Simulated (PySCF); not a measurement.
Two species compared at the same levels of theory.

First species: C6H6S.
Structure used (GFN2-xTB), in Å, numbered top down from 1:
```
atom  x, y, z in Å
S1     2.8278   -0.2651    0.1747
C2     1.0660   -0.1388    0.0671
C3     0.3169   -1.3062    0.1456
C4    -1.0610   -1.2427    0.0670
C5    -1.6972   -0.0217   -0.0877
C6    -0.9466    1.1390   -0.1652
C7     0.4335    1.0866   -0.0900
H8     3.0704    1.0396    0.0606
H9     0.8185   -2.2542    0.2675
H10   -1.6403   -2.1517    0.1273
H11   -2.7738    0.0250   -0.1474
H12   -1.4339    2.0954   -0.2847
H13    1.0154    1.9953   -0.1526
```

Second species: C4H9NO.
Cartesian coordinates in Å at the GFN2-xTB level; atoms count from 1:
```
atom  x, y, z in Å
C1    -0.7285   -1.2961    0.0924
C2    -0.0677    0.0565   -0.1898
C3    -1.1182    1.1305   -0.4515
C4     0.7697    0.4315    1.0295
N5     2.0197   -0.0939    1.0233
O6     0.3666    1.1081    1.9465
H7    -1.3772   -1.2154    0.9614
H8    -1.3284   -1.6042   -0.7610
H9     0.0170   -2.0645    0.2881
H10    0.5901   -0.0389   -1.0606
H11   -1.8040    0.8121   -1.2329
H12   -0.6445    2.0605   -0.7564
H13   -1.6788    1.3193    0.4604
H14    2.6179    0.0684    1.8164
H15    2.3619   -0.6659    0.2728
```

Levels: PBE0/pcSseg-1 for dipole moment, HOMO energy, LUMO energy and HOMO–LUMO gap; GFN2-xTB for rotational constant A and rotational constant C. Geometries: GFN2-xTB. All species are isolated and taken at one optimised geometry, non-relativistic unless stated; the electronic structure was computed with PySCF and density fitting.

Dipoles, sizes and rotational constants follow the conformer. The torsions of the flexible species, by atom-mapped SMILES:
- `[SH:1][c:2]1[cH:3][cH:4][cH:5][cH:6][cH:7]1`: H–S1–C2–C3 180°
- `[CH3:1][CH:2]([CH3:3])[C:4]([NH2:5])=[O:6]`: C1–C2–C4–N5 85°, H–N5–C4–C2 -177°, H–N5–C4–C2 1°

Task: Which has the higher LUMO energy?

Result: The second: 0.88 eV against -0.37 eV, a difference of 1.25 eV.

Task: Which has the higher rotational constant A?

Result: The first: 5.659 GHz against 4.937 GHz, a difference of 0.722 GHz.

Task: Which has the higher HOMO–LUMO gap?

Result: The second: 8.11 eV against 6.03 eV, a difference of 2.08 eV.

Task: Which of the two has the higher HOMO energy, and by how much?

Result: The first: -6.40 eV against -7.23 eV, a difference of 0.83 eV.

Task: Which of the two has the higher dipole moment, and by how much?

Result: The second: 3.71 D against 1.23 D, a difference of 2.48 D.

Task: Which has the higher rotational constant C?

Result: The second: 2.330 GHz against 1.246 GHz, a difference of 1.084 GHz.

On the first: A dipole of 1.23 D is allowed in Cs, and pure rotational transitions are dipole-allowed. The dipole matches unit charges of opposite sign 0.26 Å apart (1 e·Å = 4.8032 D).

On the second: In atomic units the dipole is 1.46 e·bohr (1 au = 2.5417 D).

Cost: of two timed runs behind this (PBE0/pcSseg-1 NMR shielding; inputs of 13 to 15 atoms), the shorter took 12 s of wall time and the longer 15 s, on one thread of Intel Xeon at 2.3 GHz (where recorded). Some hosts were shared, so the times are rough.
